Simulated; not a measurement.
# Reading a saddle point

A first-order saddle point of C6H9F3O2, singlet, PBE0-D4/def2-TZVP, with one imaginary mode of 682i cm⁻¹:

```
20
angstrom
O 1.4609 -0.5416 1.4331
C 1.1619 0.6252 1.0930
C 1.4524 1.7347 2.1378
F 0.3674 1.9042 2.9111
F 2.4723 1.4230 2.9304
F 1.7207 2.9008 1.5556
O 0.6060 0.9838 0.0452
C -0.6509 -0.6597 -0.8663
C -0.0009 -0.4204 -2.1725
C -1.8687 0.1175 -0.5455
C -0.3066 -1.7908 -0.1031
H 0.5621 -1.2959 0.6210
H -0.6055 -0.9357 -2.9312
H 0.0303 0.6389 -2.4190
H 1.0032 -0.8415 -2.2033
H -1.7779 1.1586 -0.8481
H -2.6927 -0.3371 -1.1123
H -2.1216 0.0555 0.5124
H 0.2504 -2.5655 -0.6273
H -1.0628 -2.1541 0.5890
```

Basis: def2-TZVPP and def2-QZVPP; cores frozen in the correlated methods. Extrapolation: Hartree–Fock as exp(−7.88 √X), correlation as X^−2.97.

Problem. Which contacts change along the imaginary mode, and what lies on either side? (A judgement: the text doesn't fix the answer.)

Solution. By the calculation: The step is C₆H₉F₃O₂ (CC(C)(C)OC(=O)C(F)(F)F) → C₂HF₃O₂ (O=C(O)C(F)(F)F) + C₄H₈ (C=C(C)C), with the molecules in contact on both sides. Shortening one way: O1–H12; lengthening the same way: O7–C8, C11–H12.
| pair | one side (Å) | saddle (Å) | other side (Å) |
| --- | --- | --- | --- |
| O1–H12 | 2.45 | 1.43 | 0.99 |
| O7–C8 | 1.47 | 2.26 | 3.38 |
| C11–H12 | 1.09 | 1.23 | 2.09 |

Problem. Which side is lower, and how far does the saddle lie above each? (To be estimated.)

Solution. Computed: The side with O7–C8, C11–H12 short is lower by 0.534 eV; the saddle lies 1.859 eV above it and 1.325 eV above the other (CCSD(T) at an estimated basis limit (MP2 extrapolated from triple and quadruple zeta, plus CCSD(T) − MP2 in triple zeta); electronic energies).

No T1 diagnostic of these runs exceeds 0.018.

For scale, one of the runs: CCSD(T)/def2-TZVPP, 467 basis functions (an equivalent command: `dft run in.yaml --threads 4 --backend cuda`). The run took 2.2 min on 4 CPU threads and a share of one NVIDIA H100 (shared host), with 2.3 GiB of host memory at its peak.
